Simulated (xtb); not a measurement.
xtb was given this input:
```
$ xtb mol.xyz --gfn 2 --opt vtight --json

# file mol.xyz
4

F     -0.86967192    -1.14154364    -0.20908416
As     0.06301555    -0.00330969     0.65485336
F      1.40816272    -0.10418539    -0.23269292
F     -0.62881786     1.27298426    -0.18250193
```

### Question
Estimate the total energy at the end of the optimisation that GFN2-xTB run with xtb 6.7.1 returns for this input.

### Answer
-16.6522 Eh

### Question
Give the HOMO-LUMO gap at the level GFN2-xTB.

### Answer
7.04 eV
